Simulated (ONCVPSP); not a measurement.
Building the ONCV potential for I (LDA (Perdew-Zunger), scalar-relativistic).

ONCVPSP 4.0.1 was run on this input:

```
# ATOM AND REFERENCE CONFIGURATION
# atsym  z   nc   nv     iexc    psfile
  I 53.00    9    2        3      upf
#
#   n    l    f
    1    0    2.00
    2    0    2.00
    2    1    6.00
    3    0    2.00
    3    1    6.00
    3    2   10.00
    4    0    2.00
    4    1    6.00
    4    2   10.00
    5    0    2.00
    5    1    5.00
#
# PSEUDOPOTENTIAL AND OPTIMIZATION
# lmax
    2
#
#   l,   rc,      ep,       ncon, nbas, qcut
    0    0.80    0.00    3    6   10.10
    1    2.20    0.00    3    7    3.30
    2    1.85    0.41    3    7    5.20
#
# LOCAL POTENTIAL
# lloc, lpopt,  rc(5),   dvloc0
    4    1    0.70    1.00
#
# VANDERBILT-KLEINMAN-BYLANDER PROJECTORs
# l, nproj, debl
    0    3    2.30
    1    2    1.30
    2    1    3.00
#
# MODEL CORE CHARGE
# icmod, fcfact, rcfact
    2    0.60    0.70
#
# LOG DERIVATIVE ANALYSIS
# epsh1, epsh2, depsh
   -2.00    5.00    0.02
#
# OUTPUT GRID
# rlmax, drl
    6.00    0.01
#
# TEST CONFIGURATIONS
# ncnf
    4
# nvcnf
#   n    l    f
    2
    5    0    2.00
    5    1    4.00
#
    2
    5    0    2.00
    5    1    3.00
#
    2
    5    0    2.00
    5    1    2.00
#
    2
    5    0    1.00
    5    1    6.00
#
```

Command:

```bash
oncvpsp.x < I.dat > I.out
```

Resulting log (shortened: citation, most of the input echo, consistency checks and plot data are left out):

```
[... start of the log left out ...]
         0.00010     0.00272       24.16
         0.00001     0.00027       40.01

   Wellstate for l =  2  n =  5
     eigenvalue =   0.4100
     asymptotic potential =   0.9100
     half-point radius =  3.4412

Calculating optimized projector #   1

 for l=   2

    Fraction of norm inside rc  0.147212
    Optimizing pswf for qcut=   5.20 a_B^-1,  ecut=  13.54 Ha
    Residual kinetic energy error=  1.63D-03 Ha

    Energy error per electron        Cutoff
         Ha          eV             Ha
         0.01000     0.27211        7.66
         0.00100     0.02721       21.14
         0.00010     0.00272       71.52

Construct Vanderbilt / Kleinmman-Bylander projectors

B matrix Hermiticity error, ll=   0
   1   2    1.9809E-04
   1   3   -3.5771E-04
   2   3    1.3716E-04

  Orthonormal projector coefficients -8.4486E+02  3.7549E+01  7.3293E+00

B matrix Hermiticity error, ll=   1
   1   2    1.1045E-04

  Orthonormal projector coefficients  9.8913E+00  8.9938E-01
oncvpsp: lschvkbb ERROR   1   0 100
```

The run stopped because the bound-state solver with the separable projectors failed.

The run took about 1.5 s on one core of a shared server CPU.
